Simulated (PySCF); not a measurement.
Isomers of C6H5FO, one GFN2-xTB conformer each. Single-point energies are computed at PBE0/pcSseg-1 (PySCF, gas phase, no added dispersion term), electronic only.

```csv
SMILES,GFN2-xTB relative energy (kcal/mol)
Oc1ccc(F)cc1,0.0
Oc1ccccc1F,0.7
```

Conformers: `[OH:1][c:2]1[cH:3][cH:4][c:5]([F:6])[cH:7][cH:8]1` with H–O1–C2–C3 0°; `[OH:1][c:2]1[cH:3][cH:4][cH:5][cH:6][c:7]1[F:8]` with H–O1–C2–C3 180°.

Q: What does PBE0/pcSseg-1 give for the same structures?

A: 
```csv
SMILES,PBE0/pcSseg-1 E (Eh),PBE0/pcSseg-1 (kcal/mol),GFN2-xTB (kcal/mol),point group
Oc1ccccc1F,-406.21729,0.0,0.7,Cs
Oc1ccc(F)cc1,-406.21640,0.6,0.0,Cs
```

GFN2-xTB puts Oc1ccc(F)cc1 lowest instead. Neighbours under 2.5 kcal/mol apart (Oc1ccccc1F and Oc1ccc(F)cc1) can change places with a better method, another conformer or zero-point energy.

Q: Which frontier levels, dipoles and rotational constants go with these structures?

A: 
```csv
SMILES,"HOMO (eV, PBE0/pcSseg-1)",LUMO (eV),dipole (D),"A, B, C (MHz)"
Oc1ccccc1F,-6.77,-0.36,0.73,"3344, 2247, 1344"
Oc1ccc(F)cc1,-6.56,-0.58,2.12,"5683, 1465, 1165"
```

Timing: of two timed runs behind this (PBE0/pcSseg-1 NMR shielding; inputs of 13 atoms), the shorter took 17 s of wall time and the longer 28 s, on one thread (processor not recorded).
